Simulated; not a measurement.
Reactions of `C=C(Cl)CC`.

Calculated with an electronic-structure code (gas phase, PBE0-D4/def2-TZVP geometries, no zero-point term in ΔE). CCSD(T)/CBS adds triple-zeta CCSD(T) − MP2 to the extrapolated MP2 energy (def2 sets, frozen cores). This one scheme is used for every species, atoms too. No spin–orbit coupling; open shells (•) take unrestricted orbitals. Spin–orbit coupling would lower the free atoms: a little for C, Cl. Each species was taken in one conformer, which may not be the lowest.

Task: Order these by ΔE at CCSD(T)/CBS, lowest first. (An estimate is asked.)
A. `C=C(Cl)CC` + H–F → `C=C(F)Cl` + `CC`
B. `C=C(Cl)CC` + `O=CO` → `C=C(CC)C(=O)O` + HCl
C. `C=C(Cl)CC` → `C=CCCCl`
D. `C=C(Cl)CC` + H–F → `C=C(Cl)CF` + CH₄
E. `C=C(Cl)CC` → `C=C(C)Cl` + `[CH2]` (triplet)
F. `C=C(Cl)CC` + H₂ → `C=C(C)Cl` + CH₄
G. `C=C(Cl)CC` → `C=CC(C)Cl`
H. `C=C(Cl)CC` → 4 C• + Cl• + 7 H•

Result: F (-0.69 eV), B (-0.50 eV), G (+0.03 eV), C (+0.12 eV), D (+0.50 eV), A (+0.67 eV), E (+4.52 eV), H (+49.26 eV).

Largest T1 diagnostic: 0.016, for `O=CO`.

Wall times of runs on species here: PBE0-D4/def2-TZVP vibrational analysis (14 runs), 0.15 s to 3.2 min each. They ran on 2 to 4 threads of various AMD EPYC and Arm Neoverse processors (where recorded), plus one NVIDIA H100 GPU for one of the runs. Some shared hosts and GPUs; development build.
